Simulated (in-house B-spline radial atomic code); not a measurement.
Orbital energies and mean radii along the 78-electron series, configuration [Xe] 4f14 5d10. The effective charge is n√(-2ε), a non-relativistic measure. Computed with a B-spline radial code for spherical atoms: non-relativistic Hartree-Fock, average of the configuration, point nuclei.

This level leaves out relativity, spin-orbit splitting included, which matters for heavy ions.

```tsv
ion	Z	energy of 4f (Eh)	mean radius of 4f (bohr)	energy of 3d (Eh)	mean radius of 3d (bohr)	effective charge of 4f
Bk19+	97	-35.519	0.3143	-172.78	0.13221	33.714
Cf20+	98	-37.907	0.30853	-178.79	0.1306	34.828
Es21+	99	-40.361	0.30298	-184.92	0.12903	35.938
Fm22+	100	-42.881	0.29764	-191.16	0.12749	37.043
Md23+	101	-45.467	0.2925	-197.52	0.12599	38.144
No24+	102	-48.118	0.28754	-204	0.12453	39.24
Lr25+	103	-50.835	0.28276	-210.58	0.12309	40.333
Rf26+	104	-53.618	0.27814	-217.29	0.12169	41.422
Db27+	105	-56.466	0.27368	-224.1	0.12033	42.508
Sg28+	106	-59.378	0.26936	-231.03	0.11899	43.59
Bh29+	107	-62.356	0.26519	-238.08	0.11768	44.67
Hs30+	108	-65.398	0.26115	-245.23	0.11639	45.746
```

(1) How does the screening of 4f change?

Results:

(1) Z less the effective charge goes from 63.29 at Z = 97 to 62.25 at Z = 108.

Cost: 12 timed runs behind this took 0.06 to 0.24 s of wall time each (median 0.11 s), on one thread (processor not recorded).
